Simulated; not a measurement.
The numbers below are computed, except where a source is named.
Problem. Isoelectronic series with 79 electrons, all held in the configuration [Xe] 4f14 5d10 6s1, which need not be the ground one along the series. Code: a radial shooting solver on a logarithmic mesh with Libxc functionals. Model: scalar-relativistic Kohn-Sham, r2SCAN, spin-unpolarised, spherical densities, finite nucleus; meta-GGA in the generalised Kohn-Sham scheme; Fermi nuclear charge, rms radius of each element as measured or else 0.836 A^(1/3) + 0.57 fm. Total energies (hartree) and orbital eigenvalues (eV):

ion,E (hartree),6s,5d,5p,4f
Au,-19009.7903,-5.7203,-7.0791,-61.3769,-81.9502
Po5+,-22182.7123,-65.1718,-87.8865,-163.3158,-230.1258
Pu15+,-29492.1799,-271.4095,-360.7049,-484.9715,-687.6329
Es20+,-33672.0685,-414.1699,-544.1687,-696.3774,-986.0226
Rf25+,-38237.9143,-583.8648,-757.5320,-940.6488,-1328.589
Mt30+,-43228.6045,-781.8494,-1000.411,-1217.937,-1714.521
Fl35+,-48691.2167,-1010.086,-1272.648,-1528.674,-2143.286

Estimate the row of Ac10+.

Solution. E (hartree) -25670.9431; 6s -154.9527; 5d -207.9630; 5p -306.7690; 4f -434.7623.

Run times: 8 timed runs behind this took 0.14 to 0.17 s of wall time each (median 0.15 s), on one thread (processor not recorded).
